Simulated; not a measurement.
Results of a calculation; reference values are marked as such.
O4+, 4 electrons, occupied as [He] 2s2 (the NIST ground configuration). Code: a radial shooting solver on a logarithmic mesh with Libxc functionals. Model: scalar-relativistic Kohn-Sham, PBEsol, spin-polarised, spherical densities, finite nucleus; Fermi nuclear charge, rms radius 2.6991 fm.

Radial electron density D(r) = 4 pi r^2 rho(r):

r (bohr)  D(r) (e/bohr)
0.01249          0.5192
0.01385          0.6251
0.01525          0.7404
0.01679          0.8751
0.01863           1.046
0.0205            1.229
0.02275           1.459
0.02504           1.704
0.02757           1.983
0.03059           2.325
0.03367           2.681
0.03706           3.076
0.04113           3.548
0.04527           4.023
0.04983           4.531
0.05529           5.112
0.06086           5.667
0.067             6.226
0.07434           6.819
0.08183           7.334
0.09007           7.794
0.09995           8.204
0.11              8.472
0.1211            8.611
0.1344            8.593
0.1479            8.404
0.1641            8.009
0.1807            7.476
0.1989            6.802
0.2207            5.951
0.2429            5.105
0.2674            4.256
0.2967            3.399
0.3266            2.723
0.3595            2.200
0.3989            1.833
0.4391            1.683
0.4833            1.694
0.5363            1.841
0.5903            2.040
0.6498            2.238
0.721             2.385
0.7936            2.413
0.8736            2.316
0.9694            2.077
1.067             1.762
1.184             1.369
1.303             1.008
1.435            0.6891
1.592            0.4172
1.752            0.2401
1.929            0.1259
2.14            0.05565
2.356           0.02328
2.593          0.008591
2.877          0.002501
3.167         0.0006850

D(r) has 2 maxima, at r = 0.126, 0.775 bohr, and minima at 0.457 bohr, inside which lie 2.07 electrons.

Timing: the calculation behind this took 0.05 s of wall time on one thread (processor not recorded).
